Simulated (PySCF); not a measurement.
# A run with a changed setting

The sound run of Nd(C7H7) (singlet in the valence; each metal's 4f electrons, 3 of them, lie in its core potential, out of spins and levels) uses PySCF 2.14.0, RKS TPSS, Nd lcecp-1-SVP with ECP49, C def2-SVP, H def2-SVP; non-relativistic Hamiltonian with scalar-relativistic core potentials where named; density fitting; no spin-orbit coupling, grid (50, 194), threshold 1e-8 and 55 cycles at the relaxed geometry. This run, with dm0 from free metal ions and neutral atoms, differs:

```python
mol = gto.M(atom='''
Nd     0.00000    -0.00000    -0.57461
C      1.65877    -0.00002     1.29775
C      1.03424     1.29686     1.29775
C     -0.36909     1.61718     1.29775
C     -1.49449     0.71973     1.29775
C     -1.49451    -0.71969     1.29775
C     -0.36913    -1.61717     1.29775
C      1.03421    -1.29689     1.29775
H      2.75425    -0.00003     1.24887
H      1.71727     2.15334     1.24887
H     -0.61285     2.68521     1.24887
H     -2.48148     1.19506     1.24887
H     -2.48151    -1.19500     1.24887
H     -0.61291    -2.68519     1.24887
H      1.71722    -2.15338     1.24887''',
    basis={'Nd': 'lcecp-1-SVP', 'C': 'def2-SVP', 'H': 'def2-SVP'},
    ecp={'Nd': 'lcecp-1-SVP'},
    charge=0, spin=0)
mf = dft.RKS(mol, xc='TPSS')
mf.grids.atom_grid = (50, 194)  # f atoms: unpruned, at least (60, 302)
mf = mf.density_fit()  # fitting sets: Nd AutoAux, C def2-universal-JKFIT, H def2-universal-JKFIT
mf.conv_tol = 1e-08; mf.max_cycle = 3
mf.kernel(dm0)
```

Problem. What was changed, and how did it end?

Solution. The cycle limit was cut. The SCF did not converge. These settings are unsound on purpose: the numbers aren't the compound's.
```
init E= -308.526152896863
cycle= 1 E= -304.663289073725  delta_E= 3.86  |g|= 0.493  |ddm|= 5.15
cycle= 2 E= -304.435003828293  delta_E= 0.228  |g|= 0.863  |ddm|= 2.61
cycle= 3 E= -304.728664927005  delta_E= -0.294  |g|= 0.201  |ddm|= 1.87
SCF not converged.
```

Run from Python with OMP_NUM_THREADS=4; the lines above give its settings.
It took 3.5 s on 4 threads of Arm Neoverse V1, on a shared host.

No frequency check is given that shows the relaxed geometry to be a minimum. An lcecp potential fixes the number of 4f electrons, so in runs with it no electron can move into or out of that shell.
